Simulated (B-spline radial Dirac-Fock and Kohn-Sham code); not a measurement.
What relativity does to the binding energies of Bk¹¹⁺

System: Bk¹¹⁺, configuration 1s2 2s2 2p6 3s2 3p6 3d10 4s2 4p6 4d10 4f14 5s2 5p6 5d10 5f4 6s2 6p2.

Both columns are ΔSCF binding energies of the configuration average from a radial finite-basis atomic code: non-relativistic Hartree-Fock with a point nucleus, and Dirac-Fock with a finite nucleus and the Coulomb interaction alone, averaged over the two j levels with weights 2j+1.

| shell | Hartree-Fock (eV) | Dirac-Fock (eV) | shift (eV) | shift (%) |
| --- | --- | --- | --- | --- |
| 1s | 112959.4 | 132635.7 | +19676.30 | +17.42 |
| 2s | 20106.5 | 25591.8 | +5485.26 | +27.28 |
| 2p | 19467.2 | 21367.2 | +1899.96 | +9.76 |
| 3s | 5356.8 | 6780.4 | +1423.55 | +26.57 |
| 3p | 5041.4 | 5589.6 | +548.19 | +10.87 |
| 3d | 4458.5 | 4426.8 | -31.72 | -0.71 |
| 4s | 1563.2 | 1959.2 | +396.00 | +25.33 |
| 4p | 1413.6 | 1560.0 | +146.40 | +10.36 |
| 4d | 1136.2 | 1123.5 | -12.71 | -1.12 |
| 4f | 748.4 | 700.5 | -47.94 | -6.41 |
| 5s | 496.8 | 599.0 | +102.22 | +20.58 |
| 5p | 433.4 | 466.9 | +33.45 | +7.72 |
| 5d | 320.1 | 313.6 | -6.48 | -2.02 |
| 5f | 190.3 | 179.7 | -10.57 | -5.55 |
| 6s | 193.2 | 220.6 | +27.41 | +14.19 |
| 6p | 172.9 | 181.3 | +8.44 | +4.88 |

Relativity binds 1s, 2s, 2p, 3s, 3p, 4s, 4p, 5s, 5p, 6s, 6p more strongly, among those listed most of all 2s in relative terms, and 3d, 4d, 4f, 5d, 5f more weakly, because the contracted s and p shells screen the nucleus better.

Values without a named source are computed, but for edge energies of neutral atoms, which are taken from tables.
